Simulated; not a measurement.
The multiplicity was assumed; other spin states weren't computed. The geometry has Oh symmetry (within 0.05 Å) and had no frequency check at the DFT level, so a distortion to lower symmetry isn't ruled out.

Species: (CF3SiO1.5)8 cube (charge 0, multiplicity 1).

These are PBE-D3(BJ)/def2-SVP in values and carry that method's errors.

Input:
```yaml
crystal:
  periodic: [false, false, false]
  atoms:
    - { symbol: Si, position_ang: [2.244229, 0.000989, 1.586611] }
    - { symbol: Si, position_ang: [0.000758, 2.243835, 1.587127] }
    - { symbol: Si, position_ang: [-2.244005, -0.00026, 1.586877] }
    - { symbol: Si, position_ang: [-0.000764, -2.244362, 1.586367] }
    - { symbol: Si, position_ang: [2.244126, 0.001137, -1.586719] }
    - { symbol: Si, position_ang: [0.000742, 2.243737, -1.58726] }
    - { symbol: Si, position_ang: [-2.244105, -0.000608, -1.586792] }
    - { symbol: Si, position_ang: [-0.000966, -2.244464, -1.586243] }
    - { symbol: O, position_ang: [1.358409, 1.358315, 1.921597] }
    - { symbol: O, position_ang: [1.355926, -1.35588, 1.916009] }
    - { symbol: O, position_ang: [2.714835, 0.003752, -0.000068] }
    - { symbol: O, position_ang: [-1.355813, 1.356008, 1.919284] }
    - { symbol: O, position_ang: [0.001499, 2.712527, -0.000081] }
    - { symbol: O, position_ang: [-1.358327, -1.358238, 1.919498] }
    - { symbol: O, position_ang: [-2.714082, 0.00017, 0.000056] }
    - { symbol: O, position_ang: [-0.002213, -2.716399, 0.000077] }
    - { symbol: O, position_ang: [1.358808, 1.358815, -1.921611] }
    - { symbol: O, position_ang: [1.355308, -1.355407, -1.916138] }
    - { symbol: O, position_ang: [-1.355414, 1.355277, -1.919431] }
    - { symbol: O, position_ang: [-1.358934, -1.358939, -1.919245] }
    - { symbol: C, position_ang: [3.808432, -0.003084, 2.693388] }
    - { symbol: F, position_ang: [4.559279, 1.101877, 2.472585] }
    - { symbol: F, position_ang: [4.576341, -1.089081, 2.439299] }
    - { symbol: F, position_ang: [3.471721, -0.025661, 4.004759] }
    - { symbol: C, position_ang: [-0.001536, 3.809353, 2.692033] }
    - { symbol: F, position_ang: [1.088249, 4.57478, 2.447039] }
    - { symbol: F, position_ang: [0.008142, 3.474319, 4.003977] }
    - { symbol: F, position_ang: [-1.10296, 4.56211, 2.459997] }
    - { symbol: C, position_ang: [-3.808706, 0.001618, 2.692951] }
    - { symbol: F, position_ang: [-3.472734, 0.017111, 4.0046] }
    - { symbol: F, position_ang: [-4.561554, -1.100818, 2.466289] }
    - { symbol: F, position_ang: [-4.574382, 1.090309, 2.443725] }
    - { symbol: C, position_ang: [0.002367, -3.807557, 2.69456] }
    - { symbol: F, position_ang: [-0.008475, -3.469514, 4.005748] }
    - { symbol: F, position_ang: [1.104799, -4.559571, 2.464926] }
    - { symbol: F, position_ang: [-1.08638, -4.574776, 2.450687] }
    - { symbol: C, position_ang: [3.808353, -0.003091, -2.693458] }
    - { symbol: F, position_ang: [3.47177, 0.010787, -4.004976] }
    - { symbol: F, position_ang: [4.558051, -1.107348, -2.465014] }
    - { symbol: F, position_ang: [4.577359, 1.08377, -2.446748] }
    - { symbol: C, position_ang: [-0.002446, 3.809195, -2.69225] }
    - { symbol: F, position_ang: [-0.014166, 3.474059, -4.004152] }
    - { symbol: F, position_ang: [1.09763, 4.564588, -2.462607] }
    - { symbol: F, position_ang: [-1.093568, 4.572041, -2.444969] }
    - { symbol: C, position_ang: [-3.808795, 0.001298, -2.692884] }
    - { symbol: F, position_ang: [-4.556873, 1.10753, -2.468791] }
    - { symbol: F, position_ang: [-4.579192, -1.083463, -2.441249] }
    - { symbol: F, position_ang: [-3.472804, -0.018602, -4.004473] }
    - { symbol: C, position_ang: [0.002333, -3.807733, -2.694328] }
    - { symbol: F, position_ang: [1.093238, -4.571311, -2.448444] }
    - { symbol: F, position_ang: [0.014445, -3.469751, -4.005522] }
    - { symbol: F, position_ang: [-1.097951, -4.563388, -2.466612] }
basis:
  gaussian: { orbitals: def2-svp }
hamiltonian:
  xc: pbe
  dispersion: d3bj
output:
  orbitals: { seedname: orb }
  forces: true
scf:
  lower_state_search: light
magnetization:
  spin_polarized: false
```

Output:

```
Functional definition: PBE
8100 factors; their error is unknown
mean field evaluation 1: about -160836.5068 eV, gradient 1.9e2 eV
mean field evaluation 2: about -160674.6361 eV, gradient 3.5e2 eV
mean field evaluation 4: about -160897.0118 eV, gradient 1.2e1 eV
mean field evaluation 8: about -160897.3122 eV, gradient 5.2e-1 eV
mean field evaluation 16: about -160896.6829 eV, gradient 3.0e-3 eV
mean field -160896.68288292 eV, -5912.8440362587 hartree, gradient 5.8e-5 eV, S^2 0.000000; 0 other end points of the search recorded, 0 dependent functions left out
reference -160896.68293248 eV, -5912.8440380801 hartree; 236, 236 occupied and 524, 524 virtual orbitals, 8100 factors
Total energy: -160899.02644236 eV, -5912.9301604796 hartree
Atom 0 at     2.244229     0.000989     1.586611 Å, force     0.007107     0.000359     0.004934 eV/Å
Atom 1 at     0.000758     2.243835     1.587127 Å, force     0.000133     0.007018     0.005087 eV/Å
Atom 2 at    -2.244005    -0.000260     1.586877 Å, force    -0.007141    -0.000317     0.005053 eV/Å
Atom 3 at    -0.000764    -2.244362     1.586367 Å, force    -0.000417    -0.007258     0.004892 eV/Å
Atom 4 at     2.244126     0.001137    -1.586719 Å, force     0.007129     0.000284    -0.004947 eV/Å
Atom 5 at     0.000742     2.243737    -1.587260 Å, force     0.000220     0.007067    -0.005096 eV/Å
Atom 6 at    -2.244105    -0.000608    -1.586792 Å, force    -0.007100    -0.000143    -0.005007 eV/Å
Atom 7 at    -0.000966    -2.244464    -1.586243 Å, force    -0.000216    -0.007144    -0.004896 eV/Å
Atom 8 at     1.358409     1.358315     1.921597 Å, force    -0.002120    -0.002142    -0.002853 eV/Å
Atom 9 at     1.355926    -1.355880     1.916009 Å, force    -0.001524     0.001591    -0.002301 eV/Å
Atom 10 at     2.714835     0.003752    -0.000068 Å, force    -0.003761    -0.000198     0.000020 eV/Å
Atom 11 at    -1.355813     1.356008     1.919284 Å, force     0.001581    -0.001492    -0.002424 eV/Å
Atom 12 at     0.001499     2.712527    -0.000081 Å, force    -0.000098    -0.003717     0.000031 eV/Å
Atom 13 at    -1.358327    -1.358238     1.919498 Å, force     0.002184     0.002152    -0.002813 eV/Å
Atom 14 at    -2.714082     0.000170     0.000056 Å, force     0.003734     0.000078     0.000029 eV/Å
Atom 15 at    -0.002213    -2.716399     0.000077 Å, force     0.000177     0.003786    -0.000025 eV/Å
Atom 16 at     1.358808     1.358815    -1.921611 Å, force    -0.001919    -0.001961     0.002752 eV/Å
Atom 17 at     1.355308    -1.355407    -1.916138 Å, force    -0.001724     0.001740     0.002363 eV/Å
Atom 18 at    -1.355414     1.355277    -1.919431 Å, force     0.001753    -0.001679     0.002510 eV/Å
Atom 19 at    -1.358934    -1.358939    -1.919245 Å, force     0.001995     0.001939     0.002765 eV/Å
Atom 20 at     3.808432    -0.003084     2.693388 Å, force    -0.002409    -0.000040    -0.001658 eV/Å
Atom 21 at     4.559279     1.101877     2.472585 Å, force    -0.000166    -0.001954    -0.000687 eV/Å
Atom 22 at     4.576341    -1.089081     2.439299 Å, force    -0.001356     0.000758     0.001457 eV/Å
Atom 23 at     3.471721    -0.025661     4.004759 Å, force     0.000617     0.001538    -0.001502 eV/Å
Atom 24 at    -0.001536     3.809353     2.692033 Å, force    -0.000045    -0.002374    -0.001672 eV/Å
Atom 25 at     1.088249     4.574780     2.447039 Å, force    -0.000998    -0.001114     0.000926 eV/Å
Atom 26 at     0.008142     3.474319     4.003977 Å, force    -0.000669     0.000604    -0.001551 eV/Å
Atom 27 at    -1.102960     4.562110     2.459997 Å, force     0.001828    -0.000367    -0.000057 eV/Å
Atom 28 at    -3.808706     0.001618     2.692951 Å, force     0.002399     0.000011    -0.001775 eV/Å
Atom 29 at    -3.472734     0.017111     4.004600 Å, force    -0.000542    -0.001185    -0.001526 eV/Å
Atom 30 at    -4.561554    -1.100818     2.466289 Å, force     0.000283     0.001807    -0.000302 eV/Å
Atom 31 at    -4.574382     1.090309     2.443725 Å, force     0.001226    -0.000921     0.001308 eV/Å
Atom 32 at     0.002367    -3.807557     2.694560 Å, force     0.000011     0.002405    -0.001722 eV/Å
Atom 33 at    -0.008475    -3.469514     4.005748 Å, force     0.000745    -0.000716    -0.001464 eV/Å
Atom 34 at     1.104799    -4.559571     2.464926 Å, force    -0.001912     0.000234    -0.000119 eV/Å
Atom 35 at    -1.086380    -4.574776     2.450687 Å, force     0.000885     0.001347     0.000922 eV/Å
Atom 36 at     3.808353    -0.003091    -2.693458 Å, force    -0.002420    -0.000035     0.001747 eV/Å
Atom 37 at     3.471770     0.010787    -4.004976 Å, force     0.000583    -0.001105     0.001499 eV/Å
Atom 38 at     4.558051    -1.107348    -2.465014 Å, force    -0.000154     0.001959     0.000277 eV/Å
Atom 39 at     4.577359     1.083770    -2.446748 Å, force    -0.001372    -0.000774    -0.001207 eV/Å
Atom 40 at    -0.002446     3.809195    -2.692250 Å, force     0.000000    -0.002384     0.001676 eV/Å
Atom 41 at    -0.014166     3.474059    -4.004152 Å, force     0.000817     0.000636     0.001552 eV/Å
Atom 42 at     1.097630     4.564588    -2.462607 Å, force    -0.001711    -0.000472     0.000136 eV/Å
Atom 43 at    -1.093568     4.572041    -2.444969 Å, force     0.001100    -0.001058    -0.001035 eV/Å
Atom 44 at    -3.808795     0.001298    -2.692884 Å, force     0.002410     0.000062     0.001691 eV/Å
Atom 45 at    -4.556873     1.107530    -2.468791 Å, force     0.000063    -0.002087     0.000524 eV/Å
Atom 46 at    -4.579192    -1.083463    -2.441249 Å, force     0.001444     0.000650    -0.001375 eV/Å
Atom 47 at    -3.472804    -0.018602    -4.004473 Å, force    -0.000576     0.001357     0.001483 eV/Å
Atom 48 at     0.002333    -3.807733    -2.694328 Å, force     0.000014     0.002414     0.001673 eV/Å
Atom 49 at     1.093238    -4.571311    -2.448444 Å, force    -0.001048     0.001132    -0.000954 eV/Å
Atom 50 at     0.014445    -3.469751    -4.005522 Å, force    -0.000774    -0.000708     0.001497 eV/Å
Atom 51 at    -1.097951    -4.563388    -2.466612 Å, force     0.001734     0.000411     0.000160 eV/Å
Dipole moment:     0.000028     0.000005    -0.000009 e Å
```
